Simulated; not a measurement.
The numbers below are computed, except where a source is named.
These are the eigenvalues of the occupied orbitals of an atom or ion with whole-number occupations (eV). Code: a radial shooting solver on a logarithmic mesh with Libxc functionals. Model: scalar-relativistic Kohn-Sham, SCAN, spin-polarised, spherical densities, finite nucleus; meta-GGA in the generalised Kohn-Sham scheme; Fermi nuclear charge, rms radius of each element as measured or else 0.836 A^(1/3) + 0.57 fm.

| orbital | eigenvalue |
|---|---|
| 1s up | -207047.6 |
| 1s down | -207047.6 |
| 2s up | -42784.40 |
| 2s down | -42784.39 |
| 2p up | -31477.00 |
| 2p down | -31476.98 |
| 3s up | -11567.90 |
| 3s down | -11567.87 |
| 3p up | -8558.022 |
| 3p down | -8557.999 |
| 3d up | -6830.178 |
| 3d down | -6830.157 |
| 4s up | -3364.545 |
| 4s down | -3364.523 |
| 4p up | -2391.256 |
| 4p down | -2391.240 |
| 4d up | -1731.977 |
| 4d down | -1731.956 |
| 4f up | -1135.274 |
| 4f down | -1135.249 |
| 5s down | -900.9363 |
| 5s up | -900.9260 |
| 5p down | -576.3626 |
| 5p up | -576.2873 |
| 5d down | -332.9727 |
| 5d up | -332.9065 |
| 6s down | -175.4999 |
| 6s up | -175.2020 |
| 5f up | -112.2357 |
| 5f down | -112.2022 |
| 6p down | -86.2423 |
| 6p up | -85.6319 |
| 6d down | -21.8302 |
| 6d up | -21.7265 |
| 7s up | -18.8483 |
| 7s down | -17.6817 |
| 7p up | -5.2262 |

Which element is it, and in what charge state? The configuration may be excited. Open shells, if any, are filled with parallel spins first.

Answer. Z = 115, moscovium, charge 0: Mc in [Rn] 5f14 6d10 7s2 7p3. The list shows which subshells hold electrons but not how many an open one holds; the 1s level, -7608.9 hartree, gives Z - s = 123.4 by -(Z - s)^2/2, which with screening and relativity narrows Z to a few neighbours, and the depths of the outer levels then fix element, charge and occupations together.

The calculation behind this took 0.73 s (wall time) on one thread (processor not recorded).
